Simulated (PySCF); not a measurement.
## Dipole moment and polarisability of `C[S+](C)[AlH2-][NH][SiH3]`

Species: C2H12AlNSSi.
Structure used (PBE0-D3(BJ)/def2-SVP), in Å, numbered top down from 1:
```
atom  x, y, z in Å
C1    -1.1165   -0.7946   -1.4958
S2    -0.8369    0.8296   -0.7643
C3    -2.5084    1.2981   -0.2754
Al4    0.1190    0.0944    1.4110
N5     1.5742   -0.8305    0.8162
Si6    3.1317   -0.2329    0.3634
H7    -0.1194   -1.2222   -1.6672
H8    -1.6701   -1.4367   -0.7953
H9    -1.6540   -0.6955   -2.4486
H10   -2.4258    2.2571    0.2538
H11   -3.1394    1.4272   -1.1654
H12   -2.9345    0.5429    0.4009
H13    0.3292    1.5281    2.0825
H14   -1.1172   -0.8390    1.8418
H15    1.4903   -1.8447    0.8259
H16    4.2412   -0.6422    1.2887
H17    3.5497   -0.6878   -1.0073
H18    3.0595    1.2610    0.3495
```

Level: wB97X-D/def2-SVPD (PySCF), static field, nuclei fixed, core orbitals frozen in the response. The polarisability tensor in these axes (au):

```
x   125.40  -6.53   3.66
y    -6.53 102.71   3.12
z     3.66   3.12 107.51
```

Question: What are the eigenvalues, a third of the trace, and Δα (Δα² = ½Σ(αi − αj)² over the three pairs)?

Answer: Principal values 99.06, 109.04 and 127.53 au; mean 111.87 au = 16.58 Å³ = 18.45 × 10⁻⁴⁰ C²·m²/J; Δα = 25.02 au (22 % of the mean).

Question: What is the dipole moment, and where does it point?

Answer: (-3.87, -0.67, -3.01) D, 4.95 D in size, pointing from the negative to the positive side. Measured along this direction, the outermost atoms are H16 at the negative end and H11 and H9 at the positive end.

Question: What would n − 1 = 2πNα be for an ideal gas of these molecules at 273.15 K and 1 atm, electronic part alone?

Answer: N = p/kT = 2.6868 × 10¹⁹ cm⁻³, so n − 1 = 2π × N × 16.58 × 10⁻²⁴ cm³ = 2799 × 10⁻⁶ at long wavelengths, for an ideal gas.

Question: Traceless (Buckingham) quadrupole moment about the centre of nuclear charge: eigenvalues?

Answer: -9.20, 0.35, 8.85 D·Å. The values depend on the origin, since the dipole doesn't vanish. The electronic extent ⟨r²⟩ about the same centre is 1590 bohr², a root-mean-square distance of 2.45 Å for the 74 electrons.

Question: Along which axes do the principal values lie, and how far do the nuclei extend along each?

Answer: Largest value along (0.96, -0.24, 0.14), where the nuclei span 7.93 Å; middle along (-0.02, 0.46, 0.89), 5.01 Å; least along (0.27, 0.86, -0.43), 3.59 Å. The response follows the extents in order.

Question: Rayleigh depolarisation ratio (linearly polarised light, static tensor)?

Answer: ρ = 3Δα²/(45ᾱ² + 4Δα²) = 1878.1/(563204 + 2504.1) = 0.00332.

One conformer (not necessarily the lowest) at the PBE0-D3(BJ)/def2-SVP geometry, without solvent, vibrations or thermal averaging.

These values come from a run that also computed excited states and ΔSCF ions. Time: 3.1 min of wall time; peak memory 1.2 GiB. Hardware: an Arm Neoverse V1 with one thread (shared host).
